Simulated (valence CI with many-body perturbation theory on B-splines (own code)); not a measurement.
# Fm⁶⁷⁺ in brief

Level of theory: configuration interaction combined with many-body perturbation theory (CI+MBPT): five valence electrons over a frozen Dirac-Fock core [Ar] 3d10, a basis of 9 s, 9 p, 8 d, 6 f, 3 g, 1 h functions for each j, with the one-electron correlation potential Σ1, the two-electron term Σ2, the three-electron term Σ3, Breit, model QED; selected CI, second order for the rest, scaled by the run's own slope (own B-spline code, finite nucleus).

No measured spectrum was set against this ion. As an estimate, large intervals hold to a few tenths of a per cent, small ones and those within an open d or f shell to about a per cent. Among the levels kept, up to 640 cm⁻¹ of a level comes from second order outside the variational space, and about a tenth of that is noise between levels of different J, which matters for small intervals.

Levels are named by their leading jj configuration (3d3/2^4 stands for four electrons in 3d with j = 3/2), which in mixed levels can hold well under half, so a name can repeat and another be missing.

Rates and lifetimes use the calculated energies. Strong lines usually hold to 10 to 20 %, long lifetimes can be off by a factor of two.

Q: What is the ground level?

A: (4s^2 4p1/2^2 4p3/2) J=3/2, composition 49 % 4s²4p³ ²P° + 27 % 4s²4p³ ²D° + 23 % 4s²4p³ ⁴S°, g = 1.332.

Q: What is the ionisation energy?

A: 4840.7 eV; NIST lists 4840 ± 40 eV (theoretical).

Q: What are the static dipole polarisabilities of the lowest levels?

A: (4s^2 4p1/2^2 4p3/2) J=3/2 0.00614 (tensor 0.00027) bohr³, of which the core gives 0.000465.

Q: Where does the other parity begin?

A: At (4s^2 4p1/2^2 4d3/2) J=3/2, 250.84 eV.

Q: Name the longest-lived excited levels whose lifetime is computed, and their main decay.

A: (4s^2 4p1/2 4p3/2 4d5/2) J=9/2 at 836.42 eV lives 6.30 ns, mostly by E2 to (4s^2 4p1/2^2 4d5/2) J=5/2; (4s^2 4p1/2 4p3/2^2) J=5/2 at 489.66 eV lives 2.83 ns, mostly by M1 to (4s^2 4p1/2^2 4p3/2) J=3/2; (4s^2 4p1/2 4p3/2^2) J=1/2 at 500.42 eV lives 1.53 ns, mostly by M1 to (4s^2 4p1/2^2 4p3/2) J=3/2.

The run behind this took 71 s of wall time on one thread of Arm Neoverse V1. The host was shared with other jobs.
